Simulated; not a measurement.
Reactions of C$_{3}$H$_{10}$AlN (`C[CH]([AlH2])CN`).

Isolated molecules relaxed with PBE0-D4/def2-TZVP; ΔE leaves out vibrations. CCSD(T)/CBS is the MP2 limit (def2-TZVPP, def2-QZVPP) plus CCSD(T) − MP2 in def2-TZVPP, frozen cores. Each species was taken in one conformer, which may not be the lowest.

(1) Order these by ΔE at CCSD(T)/CBS, lowest first. (Best estimate.)
A. `C[CH]([AlH2])CN` + `NC(O)=S` → `NC(=S)[O][AlH2]` + `CCCN`
B. `C[CH]([AlH2])CN` + `CBO` → `CBOCN` + `C[CH2][AlH2]`
C. `C[CH]([AlH2])CN` + `CBS` → `CBSCN` + `C[CH2][AlH2]`
D. `C[CH]([AlH2])CN` + `O[SiH2]S` → `[AlH2][O][SiH2]S` + `CCCN`
E. `C[CH]([AlH2])CN` + `OB[SiH3]` → `OB[SiH2][AlH2]` + `CCCN`

Largest T1 diagnostic: 0.017, for `NC(=S)[O][AlH2]`.

Results:

(1) D (-188.8 kJ/mol), A (-134.3 kJ/mol), E (-36.1 kJ/mol), C (-8.5 kJ/mol), B (+24.8 kJ/mol).

Wall-clock times of runs on species here: PBE0-D4/def2-TZVP vibrational analysis (9 runs), 39 s to 2.3 min each. They ran on 2 to 4 threads of various AMD EPYC and Arm Neoverse processors (where recorded). Some shared hosts; development build.
